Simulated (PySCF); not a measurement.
Bonding in (ClZn-mu-SMe)2

Species: (ClZn-mu-SMe)2, C₂H₆Cl₂S₂Zn₂ (singlet state).
Cartesian coordinates in Å at the PBE0-D3(BJ)/def2-SVP level; atoms count from 1:
```xyz
14
C2H6Cl2S2Zn2 angstrom
Zn    -1.3337    0.6747    0.6293
Cl    -2.9973   -0.3144   -0.2810
S      0.0545    2.1991   -0.4879
C     -0.1623    1.5854   -2.2057
Zn     1.5040    0.5678    0.3791
Cl     3.0857   -0.4515   -0.6305
S      0.1939   -0.0743    2.2283
C      0.0806   -1.8901    2.0311
H     -0.9972    0.8726   -2.2501
H      0.7652    1.1050   -2.5444
H     -0.3869    2.4482   -2.8451
H     -0.7626   -2.2477    2.6359
H      1.0133   -2.3362    2.3992
H     -0.0767   -2.1823    0.9851
```

Bond orders from the PBE0/pcSseg-1 (pcSseg-2 on Zn) density (PySCF). Isolated species at its PBE0-D3(BJ)/def2-SVP geometry, gas phase.

Set the Mayer orders of the bonds beside their lengths.

```
   bond  length (Å)  Mayer order
Zn1–Cl2       2.139        0.922
 Zn1–S3       2.345        0.662
 Zn1–S7       2.335        0.671
  S3–C4       1.837        0.960
 S3–Zn5       2.348        0.660
  C4–H9       1.099        0.937
 C4–H10       1.098        0.942
 C4–H11       1.097        0.954
Zn5–Cl6       2.135        0.930
 Zn5–S7       2.355        0.645
  S7–C8       1.830        0.959
 C8–H12       1.098        0.949
 C8–H13       1.097        0.948
 C8–H14       1.097        0.949
```

By pair of heavy elements: Cl–Zn: all 2 within 0.02 of one another (0.922 to 0.930). S–Zn: lowest Zn5–S7 (0.645, 2.355 Å), highest Zn1–S7 (0.671, 2.335 Å). C–S: all 2 within 0.02 of one another (0.959 to 0.960).

Sum the orders of all bonds at each heavy atom with more than one neighbour.

Zn1 2.255, S3 2.282, C4 3.793, Zn5 2.235, S7 2.275, C8 3.805. Orders between atoms that aren't bonded are not in these sums.

For a closed shell the Mayer order of atoms A and B is Σ (PS)μν (PS)νμ over the basis functions μ on A and ν on B, with P the density and S the overlap matrix.

The run behind these numbers computed NMR shieldings as well. Time: 94 s of wall time (with the writing of density and orbital grids); peak memory 1.9 GiB. Hardware: Arm Neoverse V2, one thread, shared host with 96 logical CPUs at a one-minute load of 34.
